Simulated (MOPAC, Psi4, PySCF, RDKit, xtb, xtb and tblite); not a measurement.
Two geometries of SMILES B/C=C\Cl, relaxed at GFN2-xTB with one dihedral held; other torsions can differ between them too.

Structure A

```
8

B     -1.3201    -0.1586     0.1126
C      0.1798    -0.5161     0.1126
C      0.7464    -1.6284     0.5934
Cl    -0.1047    -2.9145     1.3259
H     -1.6628     0.8592    -0.3479
H     -2.1089    -0.8909     0.5652
H      0.8898     0.1838    -0.3150
H      1.8125    -1.8155     0.5604
```

Structure B

```
8

B      1.3207    -0.1963     0.1553
C     -0.1873    -0.5295     0.1456
C     -0.7634    -1.6412    -0.2991
Cl     0.1388    -2.9634    -0.9319
H      1.6953     0.7409    -0.4345
H      2.0842    -0.8876     0.7065
H     -0.8760     0.2496     0.4575
H     -1.8293    -1.8122    -0.3355
```

Which is lower in energy at the level DF-MP2 (frozen core)/cc-pVTZ // GFN2-xTB in Psi4, and by how much?

A is lower, by 15.09 kJ/mol (dihedral H5–B1–C2–C3: 180° in A, 120° in B).

E(B) − E(A) in kJ/mol at the other levels, on the same two geometries: GFN2-xTB (xtb and tblite) 4.71; B3LYP/def2-TZVP // GFN2-xTB (Psi4) 14.02; B3LYP-D3(BJ)/def2-TZVP // GFN2-xTB (Psi4) 14.10; PBE/def2-TZVP // GFN2-xTB (Psi4) 14.94; PBE-D3(BJ)/def2-TZVP // GFN2-xTB (Psi4) 14.98; HF/cc-pVTZ // GFN2-xTB (Psi4) 11.44; UFF // GFN2-xTB (RDKit) 25.86; AM1, restricted, heats of formation // GFN2-xTB (MOPAC) -1.83; PM3, restricted, heats of formation // GFN2-xTB (MOPAC) -2.24; GFN1-xTB // GFN2-xTB (xtb) 9.72; restricted B3LYP/6-31G*, spherical d // GFN2-xTB (PySCF) 15.20; restricted MP2 (frozen core)/3-21G // GFN2-xTB (PySCF) 10.82; restricted MP2 (frozen core)/6-31G*, spherical d // GFN2-xTB (PySCF) 14.70; restricted B3LYP/LANL2DZ, with its core potentials past Ne // GFN2-xTB (PySCF) 14.27.
